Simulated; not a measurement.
Input (PBE0/STO-3G):

Input:
```yaml
crystal:
  periodic: [false, false, false]
  atoms:
    - {symbol: C, position_ang: [-0.47162423, 0.09897286, 0.04953549]}
    - {symbol: N, position_ang: [0.72987879, -0.15316896, -0.07666040]}
    - {symbol: H, position_ang: [-1.32838249, -0.67059574, 0.14103533]}
    - {symbol: H, position_ang: [-0.95102367, 1.14894128, 0.09837455]}
basis:
  gaussian:
    orbitals: STO-3G
hamiltonian:
  xc: {name: PBE0}
total_charge: -1
```

End of the output:

```
integrals: 0.00 GiB planned
160 factors; integrals over basis functions are off by at most 2.2e-5 eV
mean field: 0.05 GiB planned
mean field evaluation 1: about -2514.7369 eV, gradient 3.1e1 eV
mean field evaluation 2: about -2509.5014 eV, gradient 5.5e1 eV
mean field evaluation 4: about -2517.3514 eV, gradient 9.1e-1 eV
mean field evaluation 8: about -2517.3333 eV, gradient 4.2e-3 eV
mean field -2517.33329891 eV, -92.5102924252 hartree, gradient 1.7e-5 eV, S^2 0.000000; 0 other end points of the search recorded, 0 dependent functions left out
reference -2517.33330667 eV, -92.5102927104 hartree; 8, 8 occupied and 4, 4 virtual orbitals, 160 factors
Total energy: -2517.33330667 eV, -92.5102927104 hartree
```
